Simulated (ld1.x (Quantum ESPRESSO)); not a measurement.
# PBE ultrasoft dataset for nitrogen (N), non-relativistic all-electron reference.

ld1.x (Quantum ESPRESSO) 7.5 input, shortened:

```
&input
   title='N', zed=7., rel=0, dft='PBE', iswitch=3,
   config='[He] 2s2 2p2 3d-2'
 /
 &inputp
   pseudotype=3, tm=.true., lloc=2,
   nlcc=.true., new_core_ps=.true.,
   which_augfun='PSQ', rmatch_augfun=1.10
 /
5
2S  1  0   2.00   0.00  0.95  1.00  0.0
2S  1  0   0.00   1.80  0.95  1.00  0.0
2P  2  1   2.00   0.00  1.85  2.35  0.0
2P  2  1   0.00   0.05  1.85  2.35  0.0
3D  3  2  -2.00  -0.15  1.60  1.60  0.0
 &test
   configts(1)='2s2 2p2'
 /
```

Q: Does the generator finish with these settings?

A: Yes, a potential is produced and its reference levels are reproduced.

Q: Is the overlap operator S = 1 + Σ q|β⟩⟨β| positive definite (Bessel basis up to 400 Ry)?

A: No: its lowest eigenvalue is -1.592, in the p channel, so the generalised eigenproblem breaks down once the basis is large enough.

Test run stopped at test 1 of 7 (negative rho).

The ghost test of this file was not conclusive. Its overlap operator is not positive definite in a basis up to 400 Ry (lowest eigenvalue p -1.59), so the file is unfit for use: the generalised eigenproblem breaks down once the basis is large enough, and its test numbers describe a broken file.

The calculation behind this took 0.39 s of wall time on one thread (processor not recorded).
